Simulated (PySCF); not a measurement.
Several molecules and their computed UV-vis stick spectra, shuffled. Computed, not measured: TDDFT PBE0/def2-SVPD, vertical, gas phase, core orbitals frozen in the response in PySCF 2.14.0, density-fitted response routines. Geometries: PBE0-D3(BJ)/def2-SVP; one conformer of each isolated species. Triplets are in the Tamm–Dancoff approximation. Relativistic effects are left out although some hold elements past zinc. Ions are computed without counter-ions or solvent.

A. `C[N+]#[C-]->[Ga]([F])([F])[F]`
B. `CB(C)[NH3+]`
C. `[H]/N=C\C1=CC=C(N)S1`
D. `O=[Se@](O)c1ccccc1`
E. `NP(C(F)(F)F)C(F)(F)F`

Lowest singlet levels (six at most, fewer where fewer were computed) with oscillator strengths:

1. 190 nm (f 0.002); 183 nm (f 0.044); 167 nm (f 0.050); 163 nm (f 0.101); 153 nm (f 0.049); 151 nm (f 0.015)
2. 294 nm (f 0.326); 269 nm (f 0.007); 264 nm (f 0.002); 235 nm (f 0.005); 232 nm (f 0.024); 208 nm (f 0.006); T1 2.67 eV
3. 189 nm (f 0.001); 166 nm (f 0.012); 154 nm (f 0.010); 149 nm (f 0.197); 147 nm (f 0.003); 137 nm (f 0.039); T1 5.93 eV
4. 169 nm (f 0.002 summed over 2 states); 167 nm (f 0.008 summed over 2 states); 167 nm (f 0.000); 166 nm (f 0.013 summed over 2 states); 166 nm (f 0.011); 165 nm (f 0.000); T1 6.40 eV
5. 270 nm (f 0.012); 237 nm (f 0.008); 223 nm (f 0.043); 220 nm (f 0.100); 212 nm (f 0.013); 206 nm (f 0.026); T1 3.97 eV

**Question.** Match each spectrum to its molecule.

**Answer.** 1 = E, 2 = C, 3 = B, 4 = A, 5 = D.
- A: S1 at 7.32 eV, HOMO→LUMO/LUMO+1 (≥92%); Löwdin shares by element: HOMO fluorine 100%; LUMO (one of a set within 0.03 eV) carbon 50%, nitrogen 32%, gallium 8%; HOMO -10.23 and LUMO -1.78 eV.
- B: S1 at 6.56 eV, HOMO→LUMO (98%); Löwdin shares by element: HOMO carbon 51%, boron 25%, hydrogen 7% or more (atoms not listed hold the other 18%); LUMO boron 46%, carbon 24%, nitrogen 12% (atoms not listed hold the other 18%); HOMO -14.51 and LUMO -6.01 eV.
- C: S1 at 4.22 eV, HOMO→LUMO (96%); Löwdin shares by element: HOMO carbon 49% or more, nitrogen 18% or more (atoms not listed hold the other 33%); LUMO carbon 44% or more, nitrogen 16% or more (atoms not listed hold the other 39%); HOMO -6.03 and LUMO -1.32 eV.
- D: S1 at 4.59 eV, HOMO→LUMO (94%); Löwdin shares by element: HOMO oxygen 58%, selenium 22%, carbon 10% or more; LUMO carbon 28% or more, selenium 21%, oxygen 10% or more (atoms not listed hold the other 41%); HOMO -7.56 and LUMO -1.59 eV.
- E: S1 at 6.53 eV, HOMO-1→LUMO (85%), HOMO→LUMO (14%); Löwdin shares by element: HOMO phosphorus 56%, nitrogen 12%, carbon 10% or more, fluorine 6% or more (atoms not listed hold the other 17%); LUMO phosphorus 36%, hydrogen 17%, nitrogen 15% (atoms not listed hold the other 33%); HOMO -8.52 and LUMO -0.48 eV.
B and E have S1 within 0.03 eV of each other; their strongest listed levels stand at 8.35 eV (f 0.197) and 7.59 eV (f 0.101).

A slash joins orbitals within 0.01 eV of each other, whose weights are summed (≥ marks a lower bound).

Run times: 5 timed runs behind this (TDDFT PBE0/def2-SVPD; inputs of 10 to 15 atoms) needed 28 s to 8.5 min of wall time each (median 1.7 min), on one thread of various Arm Neoverse and Intel Xeon processors (where recorded). Some hosts were shared with other jobs, which can slow a run.
